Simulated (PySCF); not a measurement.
In2(mu-NH2)2(Me)4 (C4H16In2N2), SMILES [CH3][In]([CH3])[NH2].[CH3][In]([CH3])[NH2] (of the two monomers; the molecule is their bridged dimer), neutral, multiplicity 1.

The structure is a stationary point at B3LYP-D3(BJ)/def2-SVP. The isomer is the one that the SMILES or the coordinates give; other isomers of the formula were not compared. The def2 effective core potentials stand for the cores of In; spin–orbit coupling is left out. One conformer was computed; it need not be the lowest.

All values below come from B3LYP-D3(BJ)/def2-SVP (PySCF).

Frequencies are harmonic and unscaled.

```
mode  ν (cm⁻¹)  IR (km/mol)  moving atoms (share of kinetic energy)
----  --------  -----------  --------------------------------------
1           19          1.0                  C 61 %, H 27 %, N 12 %
2           60          0.0                           H 92 %, C 8 %
3           62          0.0                                  H 99 %
4           63          0.0                                  H 97 %
5           64          0.0                                  H 99 %
6           68          0.0                          C 61 %, H 39 %
7           76          0.0                 C 47 %, In 32 %, H 21 %
8           89          0.0                          C 65 %, H 28 %
9          102         11.5                 C 56 %, H 29 %, In 14 %
10         105          0.0                 C 42 %, In 33 %, H 25 %
11         110          5.0                 C 53 %, H 30 %, In 15 %
12         139          0.0                  N 50 %, H 35 %, C 15 %
13         152          0.0                                 In 84 %
14         153          2.3           N 44 %, H 38 %, In 9 %, C 9 %
15         357          0.0                          N 75 %, H 17 %
16         389         42.3                 N 76 %, In 12 %, H 12 %
17         399        122.9                 N 69 %, H 19 %, In 12 %
18         446          0.0                          N 84 %, H 11 %
19         464         16.1                          C 78 %, H 19 %
20         467          0.0                          C 77 %, H 19 %
21         492          0.0                          H 78 %, N 21 %
22         500         27.3                 C 59 %, H 25 %, In 13 %
23         501          0.0                 C 65 %, H 18 %, In 17 %
24         537         84.5                          H 69 %, N 19 %
25         638          0.0                          H 90 %, C 10 %
26         645          0.0                          H 89 %, C 11 %
27         676          0.0                          H 83 %, C 15 %
28         690          0.0                          H 84 %, C 15 %
29         694         97.3                          H 80 %, C 14 %
30         716        130.0                          H 80 %, C 17 %
31         718        103.5                          H 81 %, C 17 %
32         728          0.0                          H 81 %, C 18 %
33         761          0.0                          H 79 %, N 19 %
34         764          0.0                                  H 96 %
35         769        284.3                          H 81 %, N 18 %
36         773          0.1                                  H 96 %
37        1181          0.0                          H 81 %, C 19 %
38        1184          1.2                          H 81 %, C 19 %
39        1185          0.8                          H 83 %, C 17 %
40        1187          0.0                          H 83 %, C 17 %
41        1434          0.0                                  H 95 %
42        1436          0.0                                  H 95 %
43        1436          0.0                                  H 95 %
44        1438          0.6                                  H 95 %
45        1439          0.0                                  H 95 %
46        1439          0.0                                  H 95 %
47        1440          0.0                                  H 95 %
48        1441          1.5                                  H 95 %
49        1540         43.0                           H 92 %, N 8 %
50        1549          0.0                                  H 93 %
51        3031          0.0                                  H 97 %
52        3031         64.0                                  H 97 %
53        3032          6.8                                  H 97 %
54        3032          0.5                                  H 97 %
55        3128         12.3                           H 91 %, C 9 %
56        3129          2.0                           H 91 %, C 9 %
57        3129         37.9                           H 91 %, C 9 %
58        3129          0.7                           H 91 %, C 9 %
59        3132          0.0                           H 91 %, C 9 %
60        3132          1.1                           H 91 %, C 9 %
61        3132          0.1                           H 91 %, C 9 %
62        3132         40.2                           H 91 %, C 9 %
63        3487          0.0                                  H 96 %
64        3487          6.0                                  H 96 %
65        3567          0.2                           H 92 %, N 8 %
66        3567         11.0                           H 92 %, N 8 %
```
